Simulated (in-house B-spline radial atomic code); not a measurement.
Settings and results of a run for the fermium ion Fm⁷⁺ (an excited or competing configuration). Computed with an all-electron radial atomic-structure program (B-spline basis): Dirac-Hartree-Fock, average of the jj configuration, Fermi nucleus of rms radius 5.88517 fm.

In the input, a minus or plus after the letter marks the j = l - 1/2 or j = l + 1/2 subshell.

Command:
```bash
python run_scf.py task.json out
```
Settings (nuclear radius in fm, mass in u):
```
Z                100
configuration    1s2 2s2 2p6 3s2 3p6 3d10 4s2 4p6 4d10 4f14 5s2 5p6 5d10 5f-4 5f+3 6s2 6p-1 6p+4 7d+1
hamiltonian      dirac
method           hf
spin_polarised   False
nucleus          fermi
rms_radius       5.88517
atomic_mass      257.09511
speed_of_light   137.035999084
```

Output (hartree, bohr):
```
 radial grid: 69 intervals, B-splines of order 8, outer radius 31.8182 bohr

 iter        energy (Eh)    residual
    1      -34818.399555    2.42e+00
    2      -34842.402797    5.96e-01
    3      -34848.436672    1.89e-01
    4      -34848.915497    6.87e-02
    5      -34848.966922    2.08e-02
    6      -34848.972964    6.24e-03
    7      -34848.973587    3.43e-04
    8      -34848.973590    1.04e-04
    9      -34848.973590    2.73e-06
   10      -34848.973590    4.48e-07

 total energy                    -34848.97359
 kinetic                           44821.1515
 electron-nucleus                 -91565.0817
 electron-electron                 11894.9567

 first-order corrections (not in the total)
   Gaunt                            57.2324
   retardation                      -5.9673
   frequency dependence             -1.5092
   self-energy                      49.2303
   Uehling                         -14.0846
   Wichmann-Kroll                    0.8180
   recoil                            0.0403

 orbital      occ     eigenvalue          <r>       <r^2>       <1/r>     <1/r^3>       r_max    small
 1s1/2      2.000     -5260.8322    0.0120051 0.000205096     143.397           -    0.006923  1.55e-01
 2s1/2      2.000     -1026.3586    0.0494641  0.00297542     37.0054           -     0.04252  3.72e-02
 2p1/2      2.000      -991.9888     0.039567  0.00201054     37.0008           -     0.02957  3.74e-02
 2p3/2      4.000      -776.9546    0.0509136  0.00316357     25.1061     47947.1     0.03957  3.05e-02
 3s1/2      2.000      -272.6352     0.129297   0.0193117     13.3215           -      0.1206  1.29e-02
 3p1/2      2.000      -256.8959     0.120917   0.0172092      13.231           -      0.1111  1.29e-02
 3p3/2      4.000      -205.8224     0.141123   0.0232003     10.0837     12379.8      0.1306  1.09e-02
 3d3/2      4.000      -181.5435      0.12127    0.017271     9.96521     2210.35     0.09992  1.07e-02
 3d5/2      6.000      -171.7813     0.127078    0.018838     9.38968     1615.97       0.105  1.02e-02
 4s1/2      2.000       -77.8560     0.278943   0.0879833     5.70314           -      0.2675  4.83e-03
 4p1/2      2.000       -70.5148     0.276085   0.0869033      5.5941           -      0.2629  4.73e-03
 4p3/2      4.000       -56.4897     0.313485    0.111693     4.54701     3443.81      0.2991  4.00e-03
 4d3/2      4.000       -44.9581     0.307424    0.108871     4.36668     589.105       0.286  3.76e-03
 4d5/2      6.000       -42.4499     0.318283    0.116451     4.16394     418.264      0.2962  3.58e-03
 4f5/2      6.000       -27.2672     0.301455    0.105511      3.9135     107.663      0.2476  3.22e-03
 4f7/2      8.000       -26.5543     0.306746     0.10907     3.83623     99.5544      0.2522  3.14e-03
 5s1/2      2.000       -21.9639     0.569095    0.361784     2.56672           -      0.5453  1.64e-03
 5p1/2      2.000       -18.8504     0.587176    0.386926     2.45206           -      0.5569  1.53e-03
 5p3/2      4.000       -15.1872     0.660767    0.489347     2.07367     870.942      0.6264  1.28e-03
 5d3/2      4.000       -10.5425     0.717972    0.583319     1.86324     129.293      0.6622  1.07e-03
 5d5/2      6.000        -9.8871     0.743154    0.624668     1.78474     90.2651      0.6842  1.01e-03
 5f5/2      4.000        -4.7489     0.916449    0.972475     1.40664     15.7085      0.7828  6.62e-04
 5f7/2      3.000        -4.6383     0.936313     1.01503     1.37352     14.2272      0.7976  6.36e-04
 6s1/2      2.000        -6.5365      1.17814     1.54174     1.15313           -       1.112  4.72e-04
 6p1/2      1.000        -5.4734      1.25359     1.75001     1.07834           -       1.177  4.28e-04
 6p3/2      4.000        -4.5942      1.42132      2.2421    0.916761     184.513       1.333  3.33e-04
 7d5/2      1.000        -1.6518      3.39003     12.7187    0.380576      4.7751       3.374  8.02e-05
```

Time taken, with all properties: 1.6 s on 1 thread of AMD EPYC 9R14 (shared host).

For the Dirac Hamiltonian the kinetic term is c α·p + (β - 1)c².
